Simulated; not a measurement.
GeHMe3 (C₃H₁₀Ge), relaxed as a singlet with RKS PBE-D4/def2-SVP, starting from the GFN2-xTB geometry. Force threshold 0.02 eV/Å.

Start:

```xyz
14

C    -0.656    1.674    0.540
C    -1.188   -1.287   -0.677
C     1.852   -0.254   -0.187
Ge   -0.011   -0.195    0.478
H    -0.042   -0.767    1.883
H    -1.653    1.731    0.968
H    -0.697    2.089   -0.464
H     0.003    2.297    1.136
H    -0.845   -2.317   -0.723
H    -1.196   -0.889   -1.688
H    -2.209   -1.289   -0.307
H     2.212   -1.277   -0.249
H     2.520    0.299    0.468
H     1.911    0.186   -1.179
```

```tsv
step	energy (eV)	largest force component (eV/Å)	SCF passes
1	-59770.0502	0.758	17
2	-59770.1339	0.277	20
3	-59770.1403	0.072	19
4	-59770.1408	0.006	20
```

Force components are those of the run's own axes.

End:

Cartesian coordinates in Å:
```
C -0.651 1.665 0.538
C -1.182 -1.278 -0.675
C 1.839 -0.251 -0.197
Ge -0.009 -0.199 0.486
H -0.037 -0.789 1.930
H -1.684 1.714 0.937
H -0.650 2.100 -0.481
H 0.001 2.287 1.183
H -0.836 -2.330 -0.713
H -1.179 -0.873 -1.707
H -2.224 -1.267 -0.299
H 2.215 -1.292 -0.234
H 2.515 0.340 0.453
H 1.883 0.173 -1.220
```

By distances, no bond broke or formed. The bond that changes most is Ge4–H5, from 1.52 to 1.56 Å (atoms count from 1).

No frequencies were taken in this run, so the end may be a saddle point.

Hardware: 4 threads of Arm Neoverse V1 on a shared host. Wall time 4.2 s.
